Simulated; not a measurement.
Ac LXXX, 10 electrons, occupied as [Ne].

All-electron calculation, scalar-relativistic Kohn-Sham, r2SCAN, spin-polarised, spherical densities, finite nucleus; meta-GGA in the generalised Kohn-Sham scheme; Fermi nuclear charge, rms radius 5.6697 fm. Program: a radial shooting solver on a logarithmic mesh with Libxc functionals.

Energy parts (eV):
part                       energy
total                  -456068.81
kinetic                 557068.75
electron-nucleus      -1036022.16
Hartree                  27642.64
exchange-correlation     -4758.05

Orbitals (lengths in bohr, moments of r in powers of bohr; r(max) is where P^2 peaks):
[
 {"orbital": "1s", "occ.": "2", "eigenvalue (eV)": "-115107.0", "<r>": "0.01432", "r(max)": "0.008612"},
 {"orbital": "2s", "occ.": "2", "eigenvalue (eV)": "-27345.65", "<r>": "0.05936", "r(max)": "0.05042"},
 {"orbital": "2p", "occ.": "6", "eigenvalue (eV)": "-24218.56", "<r>": "0.05459", "r(max)": "0.04257"}
]

The highest occupied level is 2p at -24219 eV. The density falls to 0.001 e/bohr^3 at r = 0.26 bohr. For comparison, the ionisation energy in NIST's Atomic Spectra Database is 23480 eV (theoretical). In exact Kohn-Sham theory the highest level is minus the ionisation energy, but local and semilocal functionals leave it too shallow, through self-interaction and a potential that decays too fast; potentials with the right tail come closer.

Beside tabulated values, note that scalar-relativistic runs lack spin-orbit coupling.

The run behind this took 0.06 s on one thread (processor not recorded).
